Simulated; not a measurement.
A set of 12 reactions (ligand exchange), with CCSD(T)/CBS values in kJ/mol:

```json
{"reaction": "`C[SiH](F)BS` + `N[SiH](O)F` → `O[SiH](F)NBS` + `C[SiH2]F`", "ΔE": "-122.2"}
{"reaction": "`C=C=C[SiH2][SiH3]` + `BN[SiH2]F` → `BN([SiH3])[SiH2]F` + `C=C=C[SiH3]`", "ΔE": "-38.3"}
{"reaction": "`F[Si](F)(F)F` + H₂S → `F[Si](F)(F)S` + H–F", "ΔE": "90.4"}
{"reaction": "`CB[SiH](O)[SiH3]` + `N[SiH](O)F` → `CBO[SiH](N)F` + `O[SiH2][SiH3]`", "ΔE": "-156.3"}
{"reaction": "`[F][GeH2][AlH2]` + H–F → `[F][GeH2][F]` + `[AlH3]`", "ΔE": "-41.1"}
{"reaction": "`CO[SiH2][NH][GeH3]` + PH₃ → `CO[SiH2]P` + `[NH2][GeH3]`", "ΔE": "57.2"}
{"reaction": "`OB(O)c1cccs1` + H₂Te → `OB(O)[TeH]` + `c1ccsc1`", "ΔE": "-2.1"}
{"reaction": "`CC(=O)O[SiH2]Cl` + H–F → `CC(=O)O[SiH2]F` + HCl", "ΔE": "-42.9"}
{"reaction": "`C=C(S)[SiH2][SiH3]` + `[OH][Ga]([OH])[Br]` → `[OH][Ga]([Br])[O][SiH3]` + `C=C([SiH3])S`", "ΔE": "-95.4"}
{"reaction": "`[CH3][GeH]([F])[SiH2]F` + `O[SiH2][SiH3]` → `F[SiH2]O[SiH2][SiH3]` + `[CH3][GeH2][F]`", "ΔE": "-132.8"}
{"reaction": "`Cl[SiH2]S[SiH](Cl)Cl` + `N[SiH](O)O` → `O[SiH](O)N[SiH](Cl)Cl` + `S[SiH2]Cl`", "ΔE": "-12.8"}
{"reaction": "`Cl[Si](Cl)(Cl)[TeH]` + CH₃NH₂ → `CN[Si](Cl)(Cl)Cl` + H₂Te", "ΔE": "-17.4"}
```

Program: an electronic-structure code. Geometries: PBE0-D4/def2-TZVP. ΔE: electronic, gas phase. CBS: MP2 limit from def2 TZ/QZ plus the TZ coupled-cluster correction, frozen cores. This one scheme is used for every species. Functionals use def2-TZVPP. Elements past krypton have def2 core potentials. For Br, Ga, Ge, Te outer-core shells are correlated without core-valence functions, which leaves a few kJ/mol of doubt a bond. Scalar relativity is left out up to krypton. Each species was taken in one conformer, which may not be the lowest.

(1) Give the mean, mean absolute and largest difference (level minus CCSD(T)/CBS, kJ/mol) for: PBE-D4, r2SCAN-D4, ωB97X-V, ωB97M-V, PBE, r2SCAN, PBE0, HF/def2-TZVPP, MP2/def2-TZVPP, SCS-MP2/def2-TZVPP, CCSD(T)/def2-TZVPP, HF/def2-QZVPP, MP2/def2-QZVPP, SCS-MP2/def2-QZVPP. (Best estimate.)

The largest T1 diagnostic in the set is 0.014, for `CC(=O)O[SiH2]F` (customary mark 0.02).

CCSD(T)/CBS is a level of theory with its own doubt, and the functionals carry their triple-zeta basis error, so these figures describe this set and don't rank the functionals.

## Answers

(1) The calculation gave: 
| level | mean | mean absolute | largest |
| --- | --- | --- | --- |
| PBE-D4 | 8.6 | 14.1 | 28.3 |
| r2SCAN-D4 | 0.9 | 4.3 | 9.6 |
| ωB97X-V | -1.6 | 3.7 | -13.4 |
| ωB97M-V | -2.5 | 3.6 | -10.6 |
| PBE | 7.9 | 13.1 | 28.1 |
| r2SCAN | 0.7 | 4.3 | 10.1 |
| PBE0 | 4.7 | 8.1 | 18.5 |
| HF/def2-TZVPP | -12.1 | 19.6 | -31.8 |
| MP2/def2-TZVPP | -3.4 | 4.7 | -11.3 |
| SCS-MP2/def2-TZVPP | -5.6 | 8.4 | -18.0 |
| CCSD(T)/def2-TZVPP | -1.8 | 4.0 | -10.1 |
| HF/def2-QZVPP | -13.0 | 21.1 | -34.1 |
| MP2/def2-QZVPP | -2.7 | 4.8 | -8.0 |
| SCS-MP2/def2-QZVPP | -5.0 | 6.8 | -15.4 |

Wall times of runs on species here (2 to 14 atoms): PBE-D4/def2-TZVPP single point (43 runs), 0.2 to 9 s each on 2 to 8 threads, plus one NVIDIA H100 GPU for 5 of the runs; r2SCAN-D4/def2-TZVPP single point (43 runs), 0.45 to 17 s each on 2 to 8 threads, plus one NVIDIA H100 GPU for 5 of the runs; B97M-V/def2-TZVPP single point (31 runs), 0.45 to 17 s each on 2 to 8 threads; wB97M-V/def2-TZVPP single point (43 runs), 0.55 to 23 s each on 2 to 8 threads, plus one NVIDIA H100 GPU for 5 of the runs; CCSD(T)/def2-TZVPP single point (43 runs), 0.25 s to 13 min each on 2 to 8 threads, plus one NVIDIA H100 GPU for 11 of the runs; PBE0-D4/def2-TZVP vibrational analysis (31 runs), 1.2 s to 4.9 min each on 2 to 8 threads, plus one NVIDIA H100 GPU for one of the runs. They ran on various AMD EPYC, Arm Neoverse and Intel Xeon processors (where recorded). Some hosts and some GPUs were shared, so the times are rough. The program was a development build.
